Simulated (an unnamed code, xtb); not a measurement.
One start relaxed at several levels (xtb for GFN2-xTB, else the unnamed code in def2-TZVP with def2 ECPs; the unnamed code runs restricted): TiI4, start shape: square pyramidal with the centre at the apex.

```xyz
5

Ti     0.3246     0.6881     0.7243
I     -0.2298     1.8997    -2.0827
I     -2.7553     0.3132     0.5565
I      0.0675    -2.2438     1.7206
I      2.5930    -0.6572    -0.9186
```
Charge 0, spin multiplicity 1.

The start has about C4v symmetry, which a relaxation tends to keep; saddle points are then followed down their imaginary modes, and whether a run stops on one can hang on numerical noise. Bonds are judged by distance (1.2 times the sum of covalent radii, 1.32 for bridging hydrogen, 1.5 where pieces are held stiffly; atoms across a flat four-ring of two O, N, S or halogen bridges, and doubly bridged s-block atoms, are not joined).

```csv
level,first stationary point,lowering from it (kcal/mol),final structure,point group,I–Ti bonds (Å),lowest mode (cm⁻¹),"rough cost (core-s, shared machine)"
GFN2-xTB,"first-order saddle, still square pyramidal, 41i cm⁻¹",39.2,"same bonds, tetrahedral",Td,2.642 to 2.643,44,-
PBE,"first-order saddle, square planar, 51i cm⁻¹",46.9,"same bonds, tetrahedral",Td,2.554,47,700
B3LYP (VWN5),"first-order saddle, square planar, 51i cm⁻¹",50.2,"same bonds, tetrahedral",Td,2.556,49,2000
```
